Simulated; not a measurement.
Results of a calculation; reference values are marked as such.
Neutral roentgenium, 111 electrons, occupied as [Rn] 5f14 6d10 7s1 (a chosen configuration; the ground configuration is not known). Level of theory: Dirac Kohn-Sham, BLYP, spin-unpolarised, spherical densities, finite nucleus; Fermi nuclear charge, rms radius 6.05 fm (estimated from 0.836 A^(1/3) + 0.57 fm) (a radial shooting solver on a logarithmic mesh with Libxc functionals). Some entries of the table are withheld. Estimate them.

orbital,occ.,eigenvalue (eV),<r> (bohr),<1/r> (bohr^-1)
1s1/2,2,-186725.0,0.009997,181.6
2s1/2,2,-37757.99,0.04099,48.51
2p1/2,2,-36798.91,0.03187,49.16
2p3/2,4,-26497.87,0.04508,28.44
3s1/2,2,-10080.10,0.1085,17.03
3p1/2,2,-9604.918,0.1003,17.09
3p3/2,4,-7120.762,0.1239,11.58
3d3/2,4,-6367.925,0.1056,11.48
3d5/2,6,-5938.363,0.1120,10.64
4s1/2,2,-2855.256,0.2330,7.246
4p1/2,2,-2622.165,0.2284,7.177
4p3/2,4,-1917.530,0.2715,5.302
4d3/2,4,-1552.691,0.2630,5.135
4d5/2,6,-1437.735,0.2746,4.836
4f5/2,6,-958.5729,0.2540,4.622
4f7/2,8,-924.8975,0.2593,4.510
5s1/2,2,(1),0.4621,(2)
5p1/2,2,-623.1295,0.4698,3.242
5p3/2,4,-423.0984,0.5552,2.514
5d3/2,4,-271.4244,0.5888,2.309
5d5/2,6,-242.9532,0.6147,2.186
6s1/2,2,-124.6790,0.9543,1.470
6p1/2,2,-88.0254,1.023,1.356
5f5/2,6,-65.3197,0.7234,1.801
5f7/2,8,-59.4943,0.7413,1.753
6p3/2,4,-48.0442,1.266,1.037
7s1/2,1,-8.3217,2.591,0.4954
6d3/2,4,-8.0502,1.764,0.7428
6d5/2,6,-5.3293,1.953,0.6726

Answer. 
(1) 5s1/2 eigenvalue (eV): -726.9141
(2) 5s1/2 <1/r> (bohr^-1): 3.342

Timing: the calculation behind this needed 0.2 s of wall time on one thread (processor not recorded).
